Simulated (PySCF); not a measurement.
Ga(CO)Et3: computed shieldings and shifts

Ga(CO)Et3, C7H15GaO, point group C1.

Geometry:
```json
{"atom": "Ga1", "x (Å)": "-0.022", "y (Å)": "-0.198", "z (Å)": "-0.414"}
{"atom": "C2", "x (Å)": "0.058", "y (Å)": "-0.063", "z (Å)": "1.876"}
{"atom": "O3", "x (Å)": "-0.043", "y (Å)": "-0.014", "z (Å)": "2.996"}
{"atom": "C4", "x (Å)": "1.933", "y (Å)": "-0.088", "z (Å)": "-0.818"}
{"atom": "C5", "x (Å)": "2.878", "y (Å)": "-0.186", "z (Å)": "0.377"}
{"atom": "H6", "x (Å)": "2.119", "y (Å)": "0.853", "z (Å)": "-1.364"}
{"atom": "H7", "x (Å)": "2.158", "y (Å)": "-0.898", "z (Å)": "-1.534"}
{"atom": "H8", "x (Å)": "3.941", "y (Å)": "-0.171", "z (Å)": "0.080"}
{"atom": "H9", "x (Å)": "2.738", "y (Å)": "0.651", "z (Å)": "1.082"}
{"atom": "H10", "x (Å)": "2.725", "y (Å)": "-1.117", "z (Å)": "0.949"}
{"atom": "C11", "x (Å)": "-1.146", "y (Å)": "1.447", "z (Å)": "-0.595"}
{"atom": "C12", "x (Å)": "-0.472", "y (Å)": "2.741", "z (Å)": "-0.152"}
{"atom": "H13", "x (Å)": "-2.104", "y (Å)": "1.303", "z (Å)": "-0.066"}
{"atom": "H14", "x (Å)": "-1.417", "y (Å)": "1.510", "z (Å)": "-1.665"}
{"atom": "H15", "x (Å)": "-1.097", "y (Å)": "3.633", "z (Å)": "-0.336"}
{"atom": "H16", "x (Å)": "-0.239", "y (Å)": "2.738", "z (Å)": "0.926"}
{"atom": "H17", "x (Å)": "0.483", "y (Å)": "2.905", "z (Å)": "-0.677"}
{"atom": "C18", "x (Å)": "-0.929", "y (Å)": "-1.981", "z (Å)": "-0.429"}
{"atom": "C19", "x (Å)": "-2.333", "y (Å)": "-2.011", "z (Å)": "0.165"}
{"atom": "H20", "x (Å)": "-0.279", "y (Å)": "-2.725", "z (Å)": "0.062"}
{"atom": "H21", "x (Å)": "-0.961", "y (Å)": "-2.288", "z (Å)": "-1.491"}
{"atom": "H22", "x (Å)": "-2.807", "y (Å)": "-3.005", "z (Å)": "0.090"}
{"atom": "H23", "x (Å)": "-2.337", "y (Å)": "-1.740", "z (Å)": "1.235"}
{"atom": "H24", "x (Å)": "-3.005", "y (Å)": "-1.296", "z (Å)": "-0.338"}
```

GIAO calculations in PySCF 2.14.0 with density-fitted response routines on the PBE0-D3(BJ)/def2-SVP structure: isolated species, non-relativistic, equivalent atoms averaged; basis pcSseg-1 (pcSseg-2 on Ga).

**Question.** Give the isotropic shieldings (ppm) with B3LYP, PBE, PBE0.

**Answer.** 
| atoms | environment | B3LYP | PBE | PBE0 |
| --- | --- | --- | --- | --- |
| Ga1 | Ga bonded to 4 C | 1279 | 1254 | 1313 |
| O3 | oxygen bonded to C | -89.1 | -89.0 | -87.2 |
| C2 | carbon bonded to Ga, O | -15.2 | -11.2 | -11.5 |
| C5/C12/C19 | carbon bonded to C, 3 H | 163.1 | 163.3 | 169.2 |
| C4/C11/C18 | carbon bonded to C, Ga, 2 H | 174.4 | 173.3 | 181.5 |
| H8/H9/H10/H15/H16/H17/H22/H23/H24 | hydrogen on a carbon bonded to C | 30.14 | 29.91 | 30.06 |
| H6/H7/H13/H14/H20/H21 | hydrogen on a carbon bonded to C, Ga | 30.99 | 30.62 | 30.93 |
| HOMO–LUMO gap (eV) | – | 4.55 | 2.82 | 5.03 |

**Question.** And the chemical shifts, against references computed in the same way?

**Answer.** 
```tsv
atoms	nucleus, reference	B3LYP	PBE	PBE0
Ga1	⁷¹Ga, [Ga(H2O)6]3+	520	493	504
O3	¹⁷O, H2O	423.1	423.6	421.8
C2	¹³C, TMS	194.4	191.3	195.9
C5/C12/C19	¹³C, TMS	16.2	16.7	15.3
C4/C11/C18	¹³C, TMS	4.8	6.7	3.0
H8/H9/H10/H15/H16/H17/H22/H23/H24	¹H, TMS	1.25	1.29	1.21
H6/H7/H13/H14/H20/H21	¹H, TMS	0.39	0.57	0.34
```

**Question.** Which part of the shielding of Ga1 depends on the functional?

**Answer.** Diamagnetic: B3LYP 2646, PBE 2646, PBE0 2646 ppm; paramagnetic: B3LYP -1367, PBE -1392, PBE0 -1333 ppm. The diamagnetic part, set mainly by inner electrons, hardly moves; the paramagnetic part goes with low-lying magnetically allowed excitations and carries the spread.

**Question.** What couplings does PBE/pcJ-1 (pcSseg-1 on Ga) (without the spin–dipole term) give?

**Answer.** ¹J(C5,H8) = 119.3, ¹J(C4,H6) = 117.6, ²J(H6,H7) = -12.7, ²J(H8,H9) = -12.3, ²J(C5,H6) = -3.4, ²J(C4,H8) = -2.3, ³J(H6,H8) = 8.7, ³J(C2,H6) = 2.8 Hz (averaged over equivalent pairs; isotopes ¹³C, ¹H).

Relativistic effects, spin–orbit coupling among them, are left out; they matter for Ga and for the light atoms bonded to it. Unscaled 17O shifts of doubly bonded oxygen tend to come out too high, by tens of ppm or more. Experimental scales use liquid or dissolved standards, which lie at an offset from isolated H2O (liquid H2O: subtract about 36 ppm).

Wall-clock times with 24 atoms in the input: B3LYP/pcSseg-1 Ga:pcSseg-2 NMR shielding, 53 s; PBE0/pcSseg-1 Ga:pcSseg-2 NMR shielding, 74 s; PBE/pcSseg-1 Ga:pcSseg-2 NMR shielding, 79 s; PBE/pcJ-1 Ga:pcSseg-1 indirect spin-spin coupling, 93 s. They ran on 2 threads of Intel Xeon Platinum 8259CL. The times give a sense of scale, and aren't a controlled comparison. The hosts were shared with other jobs.
